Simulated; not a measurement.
The numbers below are computed, except where a source is named.
The radon ion Rn+, 85 electrons, occupied as [Hg] 6p5.

Code: a radial shooting solver on a logarithmic mesh with Libxc functionals. Model: scalar-relativistic Kohn-Sham, SCAN, spin-unpolarised, spherical densities, finite nucleus; meta-GGA in the generalised Kohn-Sham scheme; Fermi nuclear charge, rms radius 5.6915 fm.

Energy parts (hartree):
| part | energy |
|---|---|
| total | -23550.5739 |
| kinetic | 26987.8756 |
| electron-nucleus | -59040.7168 |
| Hartree | 8923.0656 |
| exchange-correlation | -420.7983 |

Orbitals (lengths in bohr, moments of r in powers of bohr; <r^-3> diverges for s and p1/2; r(90%) holds 90 % of the orbital's charge):
orbital  occ.  eigenvalue (hartree)      <r^2>  <r^-3>  r(90%)   <1/r>
1s          2             -3626.211  0.0003153       -  0.0277   109.2
2s          2             -661.8299   0.004749       -  0.0985   25.73
2p          6             -561.2798   0.004118   35870  0.0947   22.18
3s          2             -163.1140    0.03043       -   0.239   9.529
3p          6             -134.5410    0.03194    8481   0.248   8.511
3d         10             -107.0548    0.02655   993.8   0.233   7.945
4s          2             -39.42476     0.1433       -   0.510   4.122
4p          6             -30.02986     0.1650    2142   0.551   3.683
4d         10             -19.65317     0.1831   225.6   0.591   3.319
4f         14              -8.38805     0.1964   47.95   0.639   2.950
5s          2              -7.87482     0.6636       -    1.09   1.783
5p          6              -5.13927     0.8519   441.9    1.25   1.541
5d         10              -2.07765      1.323   34.61    1.59   1.223
6s          2              -1.15267      3.853       -    2.67  0.6988
6p          5              -0.59883      6.168   53.08    3.41  0.5438

The highest occupied level is 6p at -16.295 eV. The electron density at the nucleus is 4.092e+06 e/bohr^3 (large components only). Summed over all electrons, <r^2> = 64.63 bohr^2, which gives a Langevin (diamagnetic) susceptibility term of -51.2 x 10^-6 cm^3/mol.

Run on one thread of a shared host, so times are rough (Arm Neoverse V2): 0.16 s of CPU time, 0.16 s wall, 14 iterations on 2398 mesh points.
